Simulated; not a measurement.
Reaction (atomization): `O=C[SiH](O)S` → C• + 4 H• + 2 O• + S• + Si•

Gas-phase electronic energies from the program, PBE0-D4/def2-TZVP geometries. CCSD(T)/CBS adds triple-zeta CCSD(T) − MP2 to the extrapolated MP2 energy (def2 sets, frozen cores). This one scheme is used for every species, atoms too. DFT in def2-TZVPP. B3LYP here is the variant with VWN-RPA as its local correlation; programs differ in this. Open shells (•) are unrestricted, without spin–orbit coupling. Spin–orbit coupling would lower the free atoms: a little for C, O, S, Si. Each species was taken in one conformer, which may not be the lowest.

```
             level  ΔE (kcal/mol)
         r2SCAN-D4          808.8
           ωB97X-V          809.3
             B3LYP          793.7
CCSD(T)/def2-TZVPP          781.0
    MP2/def2-QZVPP          818.5
SCS-MP2/def2-QZVPP          812.9
      HF/CBS(def2)          555.5
    CCSD/CBS(def2)          791.6
```

Task: What does CCSD(T)/CBS give? (Estimate.)

Result: The calculation gave: +807.7 kcal/mol. The listed levels differ from it by 1.1, 1.6, -14.0, -26.7, 10.8, 5.2, -252.2, -16.1 kcal/mol.

Largest T1 diagnostic among the species: 0.014.

The D4 term adds +8.2 kcal/mol with B3LYP and +4.3 kcal/mol with PBE0; it sums over pairs of atoms, weighted by their polarisabilities, and B3LYP, whose exchange is more repulsive, gets the larger term. In def2-TZVPP, CCSD(T) changes the Hartree–Fock value by +227.4 kcal/mol (the triples alone add +16.1 kcal/mol) and MP2 changes it by +248.9 kcal/mol; breaking electron pairs costs correlation energy, which Hartree–Fock lacks.

For atomizations the MP2-based limit and the directly extrapolated one differ by several kJ/mol either way, and by 10 to 25 for some Ge, Se and Sn compounds, so smaller differences from it don't rank the levels.

Wall times of runs on species here (9 atoms): PBE0-D4/def2-TZVPP single point, 2 s; r2SCAN-D4/def2-TZVPP single point, 2.6 s; wB97X-V/def2-TZVPP single point, 4.4 s; MP2/def2-QZVPP single point, 19 s; PBE0-D4/def2-TZVP relaxation, 26 s; CCSD(T)/def2-TZVPP single point, 59 s. They ran on 4 threads of Intel Xeon Platinum 8488C. The hosts were shared, and the program was a development build.
